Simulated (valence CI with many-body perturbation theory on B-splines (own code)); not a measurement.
**Which ion has this spectrum?**

A relativistic CI+MBPT calculation for an atom or ion with 65 electrons gives these levels (cm⁻¹):

```tsv
J	Parity	E	g
3/2	odd	0	1.35
3/2	odd	823837	1.46
5/2	odd	853394	1.20
1/2	odd	891819	0.66
3/2	even	994087	0.79
5/2	even	1182595	1.21
5/2	even	1470058	1.47
1/2	even	1551287	2.07
3/2	even	1558999	1.18
3/2	odd	1721495	1.31
```

The energies are calculated, and their last digits are not significant.

Which is it?
A. Bk32+
B. Cm31+
C. Cf33+
D. Am30+

C. Cf33+, ground level (5s^2 5p1/2^2 5p3/2) J=3/2.

Cost: the run behind this took 3.5 min of wall time on one thread of Intel Xeon Platinum 8375C (Ice Lake). The host was shared with other jobs, which can slow a run.
